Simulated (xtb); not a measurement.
xtb job for B(H)(Me)2(HNMe2) (C4H14BN), SMILES CBC.CNC (of its parts, which are bonded in the computed structure), neutral, multiplicity 1, GFN2-xTB. 

```
$ xtb mol.xyz --gfn 2 --ohess tight --chrg 0 --uhf 0 --json
$ cat mol.xyz
20

B      0.88150000     0.40250000     0.09740000
H      1.90810000    -0.13250000    -0.25400000
C      0.92860000     0.92180000     1.62160000
H      1.71060000     1.69890000     1.81070000
H      1.21630000     0.10340000     2.33100000
H     -0.02760000     1.37950000     2.02260000
C      0.37110000     1.55180000    -0.95870000
H      1.16030000     2.24250000    -1.09260000
H     -0.47820000     2.09060000    -0.61200000
H      0.14030000     1.11040000    -1.93610000
C     -0.05520000    -1.78930000    -0.99570000
N     -0.21520000    -0.84280000     0.12300000
C     -1.61400000    -0.44130000     0.16880000
H     -0.78980000    -2.64390000    -0.95830000
H     -0.24310000    -1.21710000    -1.91770000
H      0.93840000    -2.17290000    -1.01970000
H      0.04230000    -1.33870000     0.96310000
H     -2.32130000    -1.27290000     0.31740000
H     -1.89220000     0.06600000    -0.71360000
H     -1.75190000     0.25420000     1.03540000
```

Program output:

```
[banner left out]
          |                Calculation Setup                |
           -------------------------------------------------



           -------------------------------------------------
          |                 G F N 2 - x T B                 |
           -------------------------------------------------

        Reference                      10.1021/acs.jctc.8b01176
      * Hamiltonian:
        H0-scaling (s, p, d)           1.850000    2.230000    2.230000
        zeta-weighting                 0.500000
      * Dispersion:
        s8                             2.700000
        a1                             0.520000
        a2                             5.000000
        s9                             5.000000
      * Repulsion:
        kExp                           1.500000    1.000000
        rExp                           1.000000
      * Coulomb:
        alpha                          2.000000
        third order                    shell-resolved
        anisotropic                    true
        a3                             3.000000
        a5                             4.000000
        cn-shift                       1.200000
        cn-exp                         4.000000
        max-rad                        5.000000


          ...................................................
          :                      SETUP                      :
          :.................................................:
          :  # basis functions                  38          :
          :  # atomic orbitals                  38          :
          :  # shells                           26          :
          :  # electrons                        38          :
          :  max. iterations                   250          :
          :  Hamiltonian                  GFN2-xTB          :
          :  restarted?                      false          :
          :  GBSA solvation                  false          :
[...]
                            15 H    0.978
    12   7 N    3.580 --    11 C    1.000    13 C    0.999    17 H    0.937
                             1 B    0.608
    13   6 C    3.964 --    12 N    0.999    18 H    0.981    19 H    0.978
                            20 H    0.977
    14   1 H    0.998 --    11 C    0.981
    15   1 H    0.995 --    11 C    0.978
    16   1 H    0.995 --    11 C    0.980
    17   1 H    0.966 --    12 N    0.937
    18   1 H    0.998 --    13 C    0.981
    19   1 H    0.994 --    13 C    0.978
    20   1 H    0.994 --    13 C    0.977
 ---------------------------------------------------------------------------

Topologies differ in total number of bonds
Writing topology from bond orders to xtbtopo.mol

molecular dipole:
                 x           y           z       tot (Debye)
 q only:       -1.157      -1.518      -0.202
   full:       -1.405      -1.654      -0.021       5.517
molecular quadrupole (traceless):
                xx          xy          yy          xz          yz          zz
 q only:       -0.193      -0.773       1.557      -1.134       0.545      -1.363
  q+dip:       -2.073      -0.874       2.488      -0.644      -0.711      -0.415
   full:       -2.032      -0.452       2.607      -0.675      -0.386      -0.575

           -------------------------------------------------
          |                Geometry Summary                 |
           -------------------------------------------------

      molecular mass/u    :       86.9718454
   center of mass at/Å    :        0.0153073      -0.0573302       0.0130946
  moments of inertia/u·Å² :        0.1231616E+03   0.2075067E+03   0.2311154E+03
rotational constants/cm⁻¹ :        0.1368740E+00   0.8123899E-01   0.7294033E-01

 * 18 selected distances

     #   Z          #   Z                                           value/Å
     1   5 B        2   1 H                                       1.1964575
     1   5 B        3   6 C                                       1.6256370 (max)
     3   6 C        4   1 H                                       1.0876149
     3   6 C        5   1 H                                       1.0927673
     3   6 C        6   1 H                                       1.0903314
     1   5 B        7   6 C                                       1.6211928
     7   6 C        8   1 H                                       1.0878789
     7   6 C        9   1 H                                       1.0895414
     7   6 C       10   1 H                                       1.0907923
    11   6 C       12   7 N                                       1.4583820
    12   7 N       13   6 C                                       1.4583183
    11   6 C       14   1 H                                       1.0935002
    11   6 C       15   1 H                                       1.0879337
    11   6 C       16   1 H                                       1.0869188
    12   7 N       17   1 H                                       1.0171732 (min)
    13   6 C       18   1 H                                       1.0935657
    13   6 C       19   1 H                                       1.0874608
Molecule has no symmetry elements
It seems to be the C1 point group
    13   6 C       20   1 H                                       1.0862955

 * 5 distinct bonds (by element types)

   Z      Z             #   av. dist./Å        max./Å        min./Å
   1 H    5 B           1     1.1964575     1.1964575     1.1964575
   1 H    6 C          12     1.0895501     1.0935657     1.0862955
   5 B    6 C           2     1.6234149     1.6256370     1.6211928
   1 H    7 N           1     1.0171732     1.0171732     1.0171732
   6 C    7 N           2     1.4583502     1.4583820     1.4583183

           -------------------------------------------------
          |               Frequency Printout                |
           -------------------------------------------------
 projected vibrational frequencies (cm⁻¹)
eigval :       -0.00    -0.00    -0.00     0.00     0.00     0.00
eigval :       57.76   171.15   178.13   207.44   233.68   250.75
eigval :      256.67   277.32   360.84   416.79   455.45   555.60
eigval :      779.30   804.78   821.11   914.44   960.33   972.08
eigval :     1002.34  1022.24  1047.73  1056.86  1089.39  1170.39
eigval :     1182.69  1210.39  1237.37  1353.58  1403.11  1408.12
eigval :     1415.27  1419.60  1466.87  1475.08  1476.62  1489.80
eigval :     1530.25  1537.17  1545.90  1550.34  2403.80  2959.96
eigval :     2964.02  2966.82  2982.15  2987.90  3000.02  3034.49
eigval :     3039.65  3042.46  3050.33  3054.42  3061.70  3333.80
 reduced masses (amu)
   1:  9.04   2:  9.66   3:  9.41   4:  9.86   5:  9.70   6:  9.75   7:  7.36   8:  1.83
   9:  1.80  10:  3.45  11:  5.55  12:  6.05  13:  4.78  14:  7.95  15:  8.06  16:  7.80
  17:  8.46  18:  9.37  19:  7.60  20:  2.24  21:  3.92  22:  3.92  23:  7.35  24:  7.66
  25:  3.21  26:  4.55  27:  3.60  28:  3.91  29:  3.87  30:  6.06  31:  9.35  32:  7.05
  33:  4.97  34:  3.82  35:  2.79  36:  2.85  37:  2.86  38:  2.82  39:  1.57  40:  1.54
  41:  1.55  42:  1.52  43:  1.61  44:  1.59  45:  1.59  46:  1.56  47:  1.72  48:  1.81
  49:  1.74  50:  1.71  51:  1.83  52:  1.72  53:  1.74  54:  1.56  55:  1.58  56:  1.80
  57:  1.67  58:  1.68  59:  1.66  60:  1.85
 IR intensities (km·mol⁻¹)
   1:  0.99   2:  3.11   3:  2.18   4:  1.09   5:  1.31   6:  3.69   7:  0.27   8:  0.28
   9:  0.39  10:  0.17  11:  0.68  12:  0.97  13:  0.16  14:  1.48  15:  0.68  16:  1.62
  17:  0.62  18: 40.08  19: 15.85  20:  3.02  21:  1.19  22: 24.54  23: 56.06  24: 31.62
  25: 15.44  26: 98.42  27: 42.34  28: 12.77  29: 84.47  30:133.32  31: 19.90  32:  3.58
  33: 28.65  34: 21.09  35:  1.75  36:  3.34  37:  3.15  38:  1.16  39:  2.89  40:  4.75
  41:  6.19  42: 21.05  43:  3.55  44:  1.27  45:  0.32  46:  0.26  47:262.65  48:120.85
  49: 10.62  50:102.89  51: 91.73  52: 59.73  53:120.07  54: 14.19  55: 81.34  56:  8.10
  57: 10.43  58: 13.86  59: 12.21  60:  0.58
 Raman intensities (Ä⁴*amu⁻¹)
   1:  0.00   2:  0.00   3:  0.00   4:  0.00   5:  0.00   6:  0.00   7:  0.00   8:  0.00
   9:  0.00  10:  0.00  11:  0.00  12:  0.00  13:  0.00  14:  0.00  15:  0.00  16:  0.00
  17:  0.00  18:  0.00  19:  0.00  20:  0.00  21:  0.00  22:  0.00  23:  0.00  24:  0.00
  25:  0.00  26:  0.00  27:  0.00  28:  0.00  29:  0.00  30:  0.00  31:  0.00  32:  0.00
  33:  0.00  34:  0.00  35:  0.00  36:  0.00  37:  0.00  38:  0.00  39:  0.00  40:  0.00
  41:  0.00  42:  0.00  43:  0.00  44:  0.00  45:  0.00  46:  0.00  47:  0.00  48:  0.00
  49:  0.00  50:  0.00  51:  0.00  52:  0.00  53:  0.00  54:  0.00  55:  0.00  56:  0.00
  57:  0.00  58:  0.00  59:  0.00  60:  0.00
 output can be read by thermo (or use thermo option).
 writing <g98.out> molden fake output.
 recommended (thermochemical) frequency scaling factor: 1.0
           -------------------------------------------------
          |             Thermodynamic Functions             |
           -------------------------------------------------

c1  symmetry found (for desy threshold:  0.10E+00) used in thermo

          ...................................................
          :                      SETUP                      :
          :.................................................:
          :  # frequencies                          54      :
          :  # imaginary freq.                       0      :
          :  linear?                             false      :
          :  only rotor calc.                    false      :
          :  symmetry                               c1      :
          :  rotational number                       1      :
          :  scaling factor                  1.0000000      :
          :  rotor cutoff                   50.0000000 cm⁻¹ :
          :  imag. cutoff                  -20.0000000 cm⁻¹ :
          :.................................................:

    mode    ω/cm⁻¹     T·S(HO)/kcal·mol⁻¹    T·S(FR)/kcal·mol⁻¹   T·S(vib)
   ------------------------------------------------------------------------
       1     57.76    -1.35133 ( 64.04%)    -1.01336 ( 35.96%)    -1.22978
       2    171.15    -0.72235 ( 99.28%)    -0.69186 (  0.72%)    -0.72213
       3    178.13    -0.70004 ( 99.38%)    -0.68003 (  0.62%)    -0.69992
       4    207.44    -0.61599 ( 99.66%)    -0.63492 (  0.34%)    -0.61605
       5    233.68    -0.55174 ( 99.79%)    -0.59966 (  0.21%)    -0.55184
       6    250.75    -0.51440 ( 99.84%)    -0.57878 (  0.16%)    -0.51451
       7    256.67    -0.50217 ( 99.86%)    -0.57186 (  0.14%)    -0.50227
       8    277.32    -0.46217 ( 99.89%)    -0.54894 (  0.11%)    -0.46226
   ------------------------------------------------------------------------

   temp. (K)  partition function   enthalpy   heat capacity  entropy
                                   cal/mol     cal/K/mol   cal/K/mol   J/K/mol
 298.15  VIB   159.                 3921.806     26.523     22.815
         ROT  0.186E+06              888.752      2.981     27.090
         INT  0.294E+08             4810.559     29.503     49.905
         TR   0.785E+27             1481.254      4.968     39.284
         TOT                        6291.8127    34.4716    89.1889   373.1663

       T/K    H(0)-H(T)+PV         H(T)/Eh          T*S/Eh         G(T)/Eh
   ------------------------------------------------------------------------
    298.15    0.100266E-01    0.191474E+00    0.423765E-01    0.149098E+00
   ------------------------------------------------------------------------

         :::::::::::::::::::::::::::::::::::::::::::::::::::::
         ::                  THERMODYNAMIC                  ::
         :::::::::::::::::::::::::::::::::::::::::::::::::::::
         :: total free energy         -19.700122528922 Eh   ::
         ::.................................................::
         :: total energy              -19.849220173648 Eh   ::
         :: zero point energy           0.181447522798 Eh   ::
         :: G(RRHO) w/o ZPVE           -0.032349878072 Eh   ::
         :: G(RRHO) contrib.            0.149097644726 Eh   ::
         :::::::::::::::::::::::::::::::::::::::::::::::::::::

optimized geometry written to: xtbopt.xyz


           -------------------------------------------------
          | TOTAL ENERGY              -19.849220173648 Eh   |
          | TOTAL ENTHALPY            -19.657746009083 Eh   |
          | TOTAL FREE ENERGY         -19.700122528922 Eh   |
          | GRADIENT NORM               0.000163018755 Eh/α |
          | HOMO-LUMO GAP               9.167623252625 eV   |
           -------------------------------------------------

------------------------------------------------------------------------
------------------------------------------------------------------------
 total:
 SCF:
 ANC optimizer:
 analytical hessian:
Note: The following floating-point exceptions are signalling: IEEE_UNDERFLOW_FLAG IEEE_DENORMAL
normal termination of xtb
```

The run converged.

Cost: around 1.6 core-seconds (rough).
